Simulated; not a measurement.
Results of a calculation; reference values are marked as such.
Task: Spin polarisation of the 4p1 shell in Se3+. Start: [Ar] 3d10 4s2 4p(up 0.5, down 0.5); electrons of 4p are moved from spin down to spin up, other shells keep equal spins. Level of theory: scalar-relativistic Kohn-Sham, PBE, spin-polarised, spherical densities, finite nucleus; Fermi nuclear charge, rms radius of each element as measured or else 0.836 A^(1/3) + 0.57 fm (a radial shooting solver on a logarithmic mesh with Libxc functionals). Estimate the energy gained and the exchange splitting at a moment of 1 Bohr magnetons.

Result: At moment 1 the spin-polarisation energy is -0.337 eV and the 4p exchange splitting 1.351 eV, that is 1.351 eV per Bohr magneton; E = -I m^2/4 would give I = 1.349 eV.

Cost: of two timed runs behind this, the shorter took 0.16 s of wall time and the longer 0.18 s, on one thread (processor not recorded).
